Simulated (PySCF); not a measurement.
## Complete the spectrum of C2H10Si2

Species: C2H10Si2.
Structure used (PBE0-D3(BJ)/def2-SVP), in Å, numbered top down from 1:
```xyz
14
C2H10Si2 angstrom
Si     2.1997   -0.5431   -0.5721
C      0.3630   -0.1156   -0.6773
C     -0.3639   -0.1737    0.6715
Si    -2.1995    0.2581    0.5658
H      2.9015    0.4157    0.3383
H      2.8395   -0.4781   -1.9231
H      2.3772   -1.9240   -0.0225
H      0.2755    0.8899   -1.1260
H     -0.1035   -0.8053   -1.4030
H     -0.2781   -1.1798    1.1190
H      0.1038    0.5144    1.3979
H     -2.3725    1.6479    0.0377
H     -2.8456    0.1724    1.9126
H     -2.8985   -0.6848   -0.3631
```

Method: TDDFT CAM-B3LYP/def2-SVPD, vertical, gas phase, core orbitals frozen in the response (PySCF 2.14.0, density-fitted response routines).

Orbital energies (eV): HOMO-3 -10.81, HOMO-2 -10.80, HOMO-1 -10.79, HOMO -9.35, LUMO 0.93, LUMO+1 1.54, LUMO+2 1.63.

Lowest singlets, with some entries withheld (?).

| state | λ (nm) | f | main configurations (H = HOMO, L = LUMO) |
| --- | --- | --- | --- |
| S1 | 169.7 | ? | H→L (94%) |
| S2 | 152.7 | ? | H→L+2 (62%), H→L+4 (30%) |
| S3 | 152.3 | ? | H→L+3 (91%) |
| S4 | 147.6 | ? | H→L+1 (88%) |
| S5 | 145.4 | ? | H→L+5 (72%), H-3→L (12%) |
| S6 | 144.0 | ? | H-1→L (47%), H→L+7 (25%), H-3→L+3 (11%) |
| S7 | 142.6 | ? | H-3→L (53%), H→L+5 (18%), H-1→L+3 (10%) |
| S8 | 142.2 | ? | H-2→L (66%), H-4→L+3 (18%) |
| S9 | 142.2 | ? | H-4→L (50%), H-2→L+3 (23%), H→L+6 (10%) |
| S10 | 141.7 | ? | H→L+7 (63%), H-1→L (25%) |

(1) Supply the missing values.

(2) What is the mean static polarisability from the same response equations?

(3) Where do the lowest triplets lie (Tamm–Dancoff)?

(4) How far apart are S1 and S8, in eV and cm⁻¹?

Answers

(1) 
- S1: f = 0.0000
- S2: f = 0.0000
- S3: f = 0.137
- S4: f = 0.346
- S5: f = 0.011
- S6: f = 0.0000
- S7: f = 0.027
- S8: f = 0.0003
- S9: f = 0.025
- S10: f = 0.0001

(2) 83.0 au (12.31 Å³), with principal values 72.6, 75.3 and 101.2 au.

(3) T1 7.00 eV, H→L (83%), H→L+2 (12%); T2 7.63 eV, H→L+3 (82%); T3 7.84 eV, H→L+2 (62%), H→L+4 (20%), H→L (9%); T4 8.14 eV, H→L+1 (77%). E(S1) − E(T1) = +0.30 eV.

(4) 8.721 − 7.306 = 1.415 eV, or about 11410 cm⁻¹.

All these states lie below the vertical ionisation energy of 10.06 eV (ΔSCF).

One conformer stands for the species.

Run time: the TDDFT CAM-B3LYP/def2-SVPD run behind this (14 atoms in its input) took 29 s of wall time on one thread (processor not recorded).
